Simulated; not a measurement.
Q: Species: the meitnerium ion Mt0.5+. Configuration: [Rn] 5f14 6d(3/2: 4, 5/2: 2.5) 7s2 (fractional occupations, a model configuration). Calculated with a radial shooting solver on a logarithmic mesh with Libxc functionals: Dirac Kohn-Sham, PBEsol, spin-unpolarised, spherical densities, finite nucleus; Fermi nuclear charge, rms radius 6.02 fm (estimated from 0.836 A^(1/3) + 0.57 fm). Some entries of the table are withheld. Estimate them.

orbital  occ.  eigenvalue (Ry)  <r^2> (bohr^2)  r(max) (bohr)
1s1/2       2        -13063.06       0.0001553       0.005679
2s1/2       2        -2618.783        0.002215        0.03652
2p1/2       2        -2548.910        0.001443        0.02425
2p3/2       4        -1866.031        0.002591        0.03572
3s1/2       2        -695.9134         0.01457         0.1047
3p1/2       2        -661.8445         0.01276        0.09547
3p3/2       4        -497.8153         0.01874         0.1178
3d3/2       4        -444.1307         0.01375        0.08923
3d5/2       6        -415.1197         0.01528        0.09477
4s1/2       2        -195.3670         0.06569         0.2319
4p1/2       2        -178.8349         0.06389         0.2262
4p3/2       4        -132.6321         0.08827         0.2673
4d3/2       4        -106.7596             (1)         0.2534
4d5/2       6        -99.07847             (2)         0.2641
4f5/2       6        -65.05167         0.07906         0.2168
4f7/2       8        -62.81840         0.08218         0.2214
5s1/2       2        -49.11176          0.2572         0.4639
5p1/2       2              (3)          0.2682         0.4691
5p3/2       4              (4)          0.3688         0.5476
5d3/2       4        -18.30043          0.4232         0.5690
5d5/2       6        -16.44211          0.4604         0.5918
6s1/2       2         -8.48660           1.121         0.9348
6p1/2       2         -5.99998           1.309         0.9882
5f5/2       6         -4.13753          0.6916         0.6494
5f7/2       8         -3.77625          0.7283         0.6628
6p3/2       4         -3.53865           1.981          1.189
7s1/2       2         -0.88212           7.688          2.253
6d3/2       4         -0.85120           4.004          1.481
6d5/2     2.5         -0.68295           4.743          1.579

A: 
(1) 4d3/2 <r^2> (bohr^2): 0.08423
(2) 4d5/2 <r^2> (bohr^2): 0.09128
(3) 5p1/2 eigenvalue (Ry): -41.84420
(4) 5p3/2 eigenvalue (Ry): -28.91315

Cost: the calculation behind this took 0.27 s on one thread (processor not recorded).
